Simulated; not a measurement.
Someone meant to run MP2/3-21G on CCl₂F, doublet, at a GFN2-xTB geometry.

The input:
Input:
```yaml
crystal:
  periodic: [false, false, false]
  atoms:
    - {symbol: F, position_ang: [-0.04318586, 1.60871049, -0.07231913]}
    - {symbol: C, position_ang: [-0.01635213, 0.31964443, 0.30494405]}
    - {symbol: Cl, position_ang: [1.47801092, -0.44134869, 0.00095220]}
    - {symbol: Cl, position_ang: [-1.44937648, -0.52313725, -0.07029291]}
basis:
  gaussian:
    orbitals: 3-21G.json
magnetization: {spin_polarized: true, initial_magnetization: 1}
correlation: {method: mp2, frozen_orbitals: {"F": 0}}
```
The basis file holds 3-21G in the JSON format of the Basis Set Exchange.

It wrote (shortened):

```
Functional definition: HF
Error: "frozen_orbitals" has no count for C
```

Task: Why isn't this the intended calculation, and what should change?

Result: frozen_orbitals names only one element. The program stops before any SCF cycle: `Error: "frozen_orbitals" has no count for C`. Mend: name every element, or drop it.
```diff
 magnetization: {spin_polarized: true, initial_magnetization: 1}
-correlation: {method: mp2, frozen_orbitals: {"F": 0}}
+correlation: {method: mp2}
```
The mended run converges to -1051.33309 Eh.
